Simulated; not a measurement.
Two isomers of CH7NSeSi: A = `C[SiH](N)[SeH]`, B = `NC([SiH3])[SeH]`.

Program: an electronic-structure code. Geometries: PBE0-D4/def2-TZVP. ΔE: electronic, gas phase. CBS: MP2 limit from def2 TZ/QZ plus the TZ coupled-cluster correction, frozen cores. DFT in def2-TZVPP. B3LYP here is the variant with VWN-RPA as its local correlation; programs differ in this. For Se outer-core shells are correlated without core-valence functions, which leaves a few kJ/mol of doubt a bond. Scalar relativity is left out up to krypton. One conformer a species, not always the lowest.

A:

Z-matrix (Å, degrees):
```
C
Si 1 1.861
H 1 1.092 2 110.8
H 1 1.094 2 110.9 3 -120.7
H 1 1.092 2 110.3 3 119.8
N 2 1.711 1 107.8 3 58.5
Se 2 2.289 1 113.7 3 -57.5
H 2 1.492 1 109.2 3 -174.6
H 6 1.006 2 121.6 1 -176.4
H 6 1.006 2 121.0 1 30.7
H 7 1.468 2 92.9 1 -96.7
```

B:

Z-matrix (Å, degrees):
```
C
Si 1 1.890
Se 1 1.979 2 110.7
N 1 1.453 2 114.6 3 -119.6
H 1 1.092 2 111.0 3 117.9
H 2 1.486 1 107.9 3 65.1
H 2 1.488 1 112.4 3 -56.1
H 2 1.491 1 108.8 3 -177.1
H 3 1.471 1 96.1 2 31.8
H 4 1.013 1 111.7 2 44.8
H 4 1.012 1 111.1 2 -76.7
```

Q: Which isomer does CCSD(T)/CBS put lower? Give the gap. (An estimate is asked.)

A: the program gave: A, by 62.6 kcal/mol.

Q: Give E(B) − E(A) in kcal/mol with ωB97M-V, r2SCAN-D4, HF/def2-TZVPP, PBE-D4, B2PLYP, B3LYP-D4, CCSD(T)/def2-TZVPP. (Estimate.)

A: Computed: ωB97M-V 62.6, r2SCAN-D4 63.3, HF/def2-TZVPP 64.8, PBE-D4 59.1, B2PLYP 62.2, B3LYP-D4 61.0, CCSD(T)/def2-TZVPP 60.7. None reverses the order clearly.

Largest T1 diagnostic: 0.010.

In def2-TZVPP, CCSD(T) changes the Hartree–Fock value by −4.0 kcal/mol (the triples alone add −0.9 kcal/mol) and MP2 changes it by −1.8 kcal/mol. From PBE to PBE0 (25 % exact exchange), in def2-TZVPP and without D4, E(B) − E(A) moves by +2.5 kcal/mol.

Wall-clock times of runs on species here (11 atoms): PBE-D4/def2-TZVPP single point (2 runs), 2.3 to 3 s each; PBE0-D4/def2-TZVPP single point (2 runs), 3.1 to 3.6 s each; r2SCAN-D4/def2-TZVPP single point (2 runs), 4.3 to 6 s each; wB97M-V/def2-TZVPP single point (2 runs), 11 to 13 s each; PBE0-D4/def2-TZVP relaxation (2 runs), 32 to 51 s each; CCSD(T)/def2-TZVPP single point (2 runs), 2.7 to 3 min each. They ran on 4 threads of Arm Neoverse V1 or Arm Neoverse V2. The hosts were shared with other jobs. The program was a development build.
